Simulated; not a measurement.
# A barrier at the coupled-cluster level

Start structure (C$_{2}$H$_{8}$AlN, closed shell), relaxed at PBE0-D4/def2-TZVP:

Al1  (-0.737, 1.184, 1.223)
N2  (-0.033, 0.053, 0.055)
C3  (0.429, -1.271, 0.396)
C4  (0.144, 0.351, -1.346)
H5  (-0.214, 1.357, -1.576)
H6  (-0.859, 0.697, 2.725)
H7  (-1.195, 2.600, 0.680)
H8  (1.499, -1.395, 0.173)
H9  (0.284, -1.469, 1.460)
H10  (-0.111, -2.045, -0.168)
H11  (1.201, 0.293, -1.641)
H12  (-0.408, -0.356, -1.982)
(Å)

The step: C₂H₈AlN ([CH3][N]([CH3])[AlH2]) → C₂H₅N (C=NC) + AlH₃ (still joined by a long Al–N bond); bonds formed: Al1–H5; bonds broken: C4–H5; bonds weakened to dative contacts: Al1–N2. Program: an electronic-structure code. Basis: def2-TZVPP and def2-QZVPP. Cores are frozen in the correlated methods. Extrapolation: Hartree–Fock as exp(−7.88 √X), correlation as X^−2.97. Energies below are by CCSD(T) at an estimated basis limit (MP2 extrapolated from triple and quadruple zeta, plus CCSD(T) − MP2 in triple zeta).

**Question.** What are the electronic barrier and the energy of the step, from the start structure to the end structure? (To be estimated.)

**Answer.** Computed: Barrier 1.859 eV; step energy 0.787 eV (uphill); reverse barrier, their difference, 1.072 eV. Barrier and step energy count from the start structure, the reverse barrier from the end structure.

The saddle point: One imaginary mode of 493i cm⁻¹.
```csv
pair,start (Å),saddle (Å),end (Å)
Al1–H5,2.85,1.69,1.61
Al1–N2,1.77,2.00,2.03
C4–H5,1.09,1.87,3.00
```

Zero-point energy (harmonic, PBE0-D4): ZPE is 2.607 eV at the start and 2.454 eV at the saddle, so the barrier goes from 1.859 to 1.706 eV.

First-order rate constant out of the start structure at 298 K by transition-state theory, with harmonic vibrational free energies alone and no tunnelling: ΔA‡ = 1.702 eV, so k = (kB T/h) exp(−ΔA‡/kB T) ≈ 10^-16 s⁻¹ (an order of magnitude at best: rotation, the number of equivalent paths and anharmonicity are left out).

T1 diagnostic: at most 0.017.

Such eliminations are a main way in which metal alkyl precursors decompose in metal-organic vapour deposition.

Labels in which every atom is bracketed show which atoms are joined, not bond orders.

For scale, one of the runs: CCSD(T)/def2-TZVPP, 247 basis functions, launched by `dft run in.yaml --threads 4 --pin off --events-out ev --progress --plain --max-ram 9574MiB`. Time: 74 s of wall clock on 4 CPU threads of an Arm Neoverse V2; the host was shared. Peak host memory: 5 GiB.
